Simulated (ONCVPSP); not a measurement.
iodine (I) ONCV: all-electron and pseudo phase curves

* Element: I
* Generator: ONCVPSP 4.0.1
* Type: optimised norm-conserving Vanderbilt (ONCV)
* Functional: PBE
* Relativity: scalar-relativistic
* Frozen core: [Ar] 3d10
* Valence charge: 25
* Reference configuration: 4s2 4p6 4d10 5s1.5 5p5.5
* Partial waves: 4s+5s: rc 1.30 bohr, ncon 4, nbas 7, qcut 12.2 1/bohr, 2 projectors; 4p+5p: rc 1.25 bohr, ncon 3, nbas 6, qcut 13.8 1/bohr, 2 projectors; 4d: rc 1.05 bohr, ncon 5, nbas 10, qcut 16.8 1/bohr, 1 projector
* Local potential: polynomial inside 1.00 bohr (lpopt 5, dvloc0 2 Ha)
* Core correction: polynomial model core, fcfact 0.7

The phase is arctan(r·R′/R) of the radial function R(r), unwrapped; energies in Ha, scanned from -8 to 5 Ha. A pole is an energy at which the radial function vanishes at the test radius. The pseudo phase is shifted by a multiple of π to meet the all-electron one at the reference energy, and phase errors are pseudo minus all-electron; the curves can meet again beyond the range given. Levels narrower than the energy grid can be missing from the lists of poles.

```json
{"channel": "s", "radius (bohr)": "1.32", "reference energy (Ha)": "-0.65", "poles, all-electron": "-6.23", "poles, pseudo": "-6.23", "unbroken range about the reference energy with phases within 0.05 rad": "the whole range", "phase error 1 Ha above the reference energy (rad)": "-0.000"}
{"channel": "p", "radius (bohr)": "1.27", "reference energy (Ha)": "-0.27", "poles, all-electron": "-3.85", "poles, pseudo": "-3.85", "unbroken range about the reference energy with phases within 0.05 rad": "the whole range", "phase error 1 Ha above the reference energy (rad)": "+0.000"}
{"channel": "d", "radius (bohr)": "1.07", "reference energy (Ha)": "-1.87", "poles, all-electron": "1.35", "poles, pseudo": "1.35", "unbroken range about the reference energy with phases within 0.05 rad": "the whole range", "phase error 1 Ha above the reference energy (rad)": "+0.000"}
```

Phases in the p channel:

```
E (Ha)  all-electron  pseudo
 -7.96         1.169   1.169
 -7.24         1.071   1.071
 -6.52         0.851   0.851
 -5.80         0.104   0.104
 -5.08        -1.081  -1.081
 -4.36        -1.458  -1.458
 -3.64        -1.605  -1.605
 -2.92        -1.694  -1.694
 -2.20        -1.764  -1.764
 -1.48        -1.832  -1.832
 -0.76        -1.910  -1.910
 -0.04        -2.013  -2.012
  0.68        -2.167  -2.167
  1.40        -2.430  -2.430
  2.12        -2.896  -2.896
  2.84        -3.509  -3.510
  3.56        -3.959  -3.960
  4.28        -4.209  -4.210
  5.00        -4.353  -4.354
```

Time and hardware: the ONCVPSP run behind this took 3.7 s of wall time on one thread (processor not recorded).
